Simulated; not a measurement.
Ionisation ladder of gallium, from Ga XIV to Ga XXI. Each ion is in the ground configuration listed by NIST, and IE = E(next ion) - E(this ion). All-electron calculation, Dirac Kohn-Sham, PBE, spin-unpolarised, spherical densities, finite nucleus; open shells fill j = l - 1/2 first; Fermi nuclear charge, rms radius 3.9973 fm. Program: a radial shooting solver on a logarithmic mesh with Libxc functionals.

| species | configuration | E (hartree) | IE, Delta-SCF (eV) | -e(HOMO) (eV) | HOMO | <r> HOMO (bohr) | IE, NIST (eV) | kind | error (eV) |
|---|---|---|---|---|---|---|---|---|---|
| Ga XIV | [Ar] | -1868.79801 | 472.09 | 452.78 | 3p3/2 | 0.578 | 471 | semi-emp. | +0.9 |
| Ga XV | [Ne] 3s2 3p5 | -1851.44909 | 511.24 | 491.53 | 3p3/2 | 0.569 | 508.8 | semi-emp. | +2.4 |
| Ga XVI | [Ne] 3s2 3p4 | -1832.66130 | 551.15 | 531.07 | 3p3/2 | 0.561 | 548 | semi-emp. | +2.8 |
| Ga XVII | [Ne] 3s2 3p3 | -1812.40700 | 591.74 | 571.33 | 3p3/2 | 0.553 | 600 | semi-emp. | -8.1 |
| Ga XVIII | [Ne] 3s2 3p2 | -1790.66108 | 639.07 | 618.18 | 3p1/2 | 0.539 | 640 | semi-emp. | -0.9 |
| Ga XIX | [Ne] 3s2 3p1 | -1767.17571 | 681.14 | 660.04 | 3p1/2 | 0.532 | 677 | semi-emp. | +4.1 |
| Ga XX | [Ne] 3s2 | -1742.14422 | 767.34 | 746.94 | 3s1/2 | 0.540 | 766 | semi-emp. | +1.6 |
| Ga XXI | [Ne] 3s1 | -1713.94517 | 808.30 | 787.72 | 3s1/2 | 0.534 | 807.31 | semi-emp. | +1.0 |

Reference values: NIST Atomic Spectra Database (exp. = measured, semi-emp. = semi-empirical, theory = theoretical value adopted there). Errors are taken from the NIST values before rounding. The ionisation energy per charge of the ion left behind rises most, in proportion, at Ga XX ([Ne] 3s2), from 35.850 to 38.367 eV. Against the entries that are not theoretical the mean signed error is +0.1 % and the largest -1.3 %. Spin polarisation and multiplet splitting are left out, so open shells lie too high by an amount that depends on their filling.

Beside tabulated values, note that spin-unpolarised runs miss the spin-polarisation part of the exchange energy of open shells.

Run times: 9 timed runs behind this took 0.04 to 3.1 s of wall time each (median 0.05 s), on one thread (processor not recorded).
